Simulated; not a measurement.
Results of a calculation; reference values are marked as such.
Question: The mean radii <r> (bohr) of the occupied orbitals of an atom or ion are listed with their occupations. Level of theory: Dirac Kohn-Sham, relativistic LDA (MacDonald-Vosko exchange, VWN5 correlation), spin-unpolarised, spherical densities, finite nucleus; Fermi nuclear charge, rms radius of each element as measured or else 0.836 A^(1/3) + 0.57 fm (a radial shooting solver on a logarithmic mesh with Libxc functionals).

| orbital | occ. | <r> |
|---|---|---|
| 1s1/2 | 2 | 0.01441 |
| 2s1/2 | 2 | 0.05972 |
| 2p1/2 | 2 | 0.04854 |
| 2p3/2 | 4 | 0.05830 |
| 3s1/2 | 2 | 0.1551 |
| 3p1/2 | 2 | 0.1459 |
| 3p3/2 | 4 | 0.1634 |
| 3d3/2 | 4 | 0.1410 |
| 3d5/2 | 6 | 0.1463 |
| 4s1/2 | 2 | 0.3370 |
| 4p1/2 | 2 | 0.3354 |
| 4p3/2 | 4 | 0.3701 |
| 4d3/2 | 4 | 0.3667 |
| 4d5/2 | 6 | 0.3771 |
| 4f5/2 | 6 | 0.3652 |
| 4f7/2 | 8 | 0.3701 |
| 5s1/2 | 2 | 0.6687 |
| 5p1/2 | 2 | 0.6863 |
| 5p3/2 | 1 | 0.7401 |

Name the element and its charge. Open shells, if any, fill j = l - 1/2 first.

Answer: Z = 89, actinium, charge +24: Ac24+ in [Kr] 4d10 4f14 5s2 5p3. The 1s radius gives Z: for a bare nucleus <r> = (2 gamma + 1)/(2Z) with gamma = sqrt(1 - (Z/c)^2), 0.01416 bohr for Z = 89, and screening makes it slightly larger (0.01441 here). The occupations add up to 65, and the charge is Z minus that.

Time and hardware: the calculation behind this took 0.13 s of wall time on one thread (processor not recorded).
